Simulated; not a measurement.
**Molecular dynamics of H4Rh18C**

Input:

```yaml
accuracy: low
crystal:
  lattice:
    - [11.4, 0.0, 0.0]
    - [0.0, 5.374012, 0.0]
    - [0.0, 0.0, 16.687006]
  atoms:
    - { symbol: Rh, position: [0.0, 0.0, 0.0599269] }
    - { symbol: Rh, position: [0.3333333, 0.0, 0.0599269] }
    - { symbol: Rh, position: [0.6666667, 0.0, 0.0599269] }
    - { symbol: Rh, position: [0.0, 0.5, 0.0599269] }
    - { symbol: Rh, position: [0.3333333, 0.5, 0.0599269] }
    - { symbol: Rh, position: [0.6666667, 0.5, 0.0599269] }
    - { symbol: Rh, position: [0.1666667, 0.25, 0.1404388] }
    - { symbol: Rh, position: [0.5, 0.25, 0.1404388] }
    - { symbol: Rh, position: [0.8333333, 0.25, 0.1404388] }
    - { symbol: Rh, position: [0.1666667, 0.75, 0.1404388] }
    - { symbol: Rh, position: [0.5, 0.75, 0.1404388] }
    - { symbol: Rh, position: [0.8333333, 0.75, 0.1404388] }
    - { symbol: Rh, position: [0.0, 0.0, 0.2209507] }
    - { symbol: Rh, position: [0.3333333, 0.0, 0.2209507] }
    - { symbol: Rh, position: [0.6666667, 0.0, 0.2209507] }
    - { symbol: Rh, position: [0.0, 0.5, 0.2209507] }
    - { symbol: Rh, position: [0.3333333, 0.5, 0.2209507] }
    - { symbol: Rh, position: [0.6666667, 0.5, 0.2209507] }
    - { symbol: C, position: [0.1138203, 0.6423201, 0.5279196] }
    - { symbol: H, position: [0.1198105, 0.8335616, 0.5063459] }
    - { symbol: H, position: [0.0328977, 0.5567511, 0.5063459] }
    - { symbol: H, position: [0.1886945, 0.534791, 0.5063459] }
    - { symbol: H, position: [0.1138203, 0.6423201, 0.5932399] }
basis:
  ecutwfc: 420.0
kpoints:
  mp_grid: { grid: [2, 3, 1] }
hamiltonian:
  xc: pbe
  dispersion: d3bj
scf:
  occupations: { method: fermi_dirac, width: 0.1 }
  lower_state_search: "off"
md:
  timestep: 0.75
  n_steps: 500
  ensemble: nve
  initial_velocities: zero
  seed: 299417
  initial_site_velocities:
    - { site: 18, velocity: [0.005305, 0.0, -0.014575] }
    - { site: 19, velocity: [0.005305, 0.0, -0.014575] }
    - { site: 20, velocity: [0.005305, 0.0, -0.014575] }
    - { site: 21, velocity: [0.005305, 0.0, -0.014575] }
    - { site: 22, velocity: [0.005305, 0.0, -0.014575] }
  constraints: [{ sites: [0, 1, 2, 3, 4, 5] }]
```

Command:

```bash
$ dft run input.yaml --threads 4 --pin off --max-ram 10240MiB --backend cpu --events-out ev --progress --plain --runs-dir out
```

It starts from an unrelaxed structure (largest force component 1.32 eV/Å).

Output, in part (step lines):

```
md step     0: t =     0.00 fs  T =    91.0 K  F+E_penalty+E_count = -115554.89039891 eV  E_kin = 0.200006 eV  conserved = -115554.69039322 eV  (11 SCF iters)
[... lines left out ...]
```

The steps, from the saved trajectory:

| time (fs) | T (K) | potential energy less start (eV) | conserved less start (meV/atom) |
| --- | --- | --- | --- |
| 0 | 91 | 0.000 | 0.00 |
| 12 | 125 | -0.076 | 0.00 |
| 24 | 212 | -0.266 | 0.00 |
| 36 | 321 | -0.505 | 0.00 |
| 48 | 409 | -0.698 | 0.00 |
| 60 | 436 | -0.758 | 0.00 |
| 72 | 392 | -0.662 | 0.00 |
| 84 | 315 | -0.492 | 0.00 |
| 96 | 273 | -0.400 | 0.00 |
| 108 | 308 | -0.476 | 0.00 |
| 120 | 386 | -0.649 | 0.00 |
| 132 | 433 | -0.752 | -0.01 |
| 144 | 403 | -0.687 | 0.00 |
| 156 | 314 | -0.490 | 0.00 |
| 168 | 206 | -0.253 | 0.00 |
| 180 | 136 | -0.099 | 0.00 |
| 192 | 156 | -0.143 | 0.00 |
| 204 | 236 | -0.319 | 0.00 |
| 216 | 370 | -0.613 | 0.00 |
| 228 | 491 | -0.880 | -0.01 |
| 240 | 511 | -0.923 | -0.01 |
| 252 | 417 | -0.717 | 0.00 |
| 264 | 298 | -0.456 | 0.00 |
| 276 | 244 | -0.335 | 0.00 |
| 288 | 279 | -0.413 | 0.00 |
| 300 | 362 | -0.594 | 0.00 |
| 312 | 423 | -0.730 | 0.00 |
| 324 | 422 | -0.727 | 0.00 |
| 336 | 362 | -0.596 | 0.00 |
| 348 | 282 | -0.420 | 0.00 |
| 360 | 225 | -0.295 | 0.00 |
| 372 | 220 | -0.284 | 0.00 |

The run went to its last step. The conserved energy stayed within 0.0072 meV per atom of its start (net change -0.001 meV per atom), so the integration is sound. A run of 0.38 ps of so small a system gives no equilibrium averages. Limits of this set-up: coarse k mesh, thin slab, slab without dipole correction, low accuracy level.

Mean squared displacements from the first frame to the last: Rh 0.01 Å², C 10.87 Å², H 14.03 Å².

Last frame:

```xyz
23
Lattice="11.4000 0.0000 0.0000 0.0000 5.3740 0.0000 0.0000 0.0000 16.6870" Properties=species:S:1:pos:R:3
Rh 0.000 0.000 1.000
Rh 3.800 0.000 1.000
Rh 7.600 0.000 1.000
Rh 0.000 2.687 1.000
Rh 3.800 2.687 1.000
Rh 7.600 2.687 1.000
Rh 1.892 1.351 2.259
Rh 5.676 1.346 2.223
Rh 9.514 1.358 2.200
Rh 1.898 4.040 2.212
Rh 5.686 4.045 2.201
Rh 9.505 4.034 2.179
Rh -0.019 0.006 3.620
Rh 3.748 -0.003 3.619
Rh 7.587 0.015 3.626
Rh 0.020 2.710 3.629
Rh 3.794 2.694 3.622
Rh 7.607 2.712 3.634
C 3.905 1.721 7.773
H 3.513 1.440 8.757
H 4.945 1.392 7.677
H 3.301 1.244 6.996
H 3.868 2.809 7.659
```

Time of the run: 33 min on 4 threads of AMD EPYC 9R45 96-Core Processor (Zen 5), with other jobs on the host, peak memory 3.6 GiB.
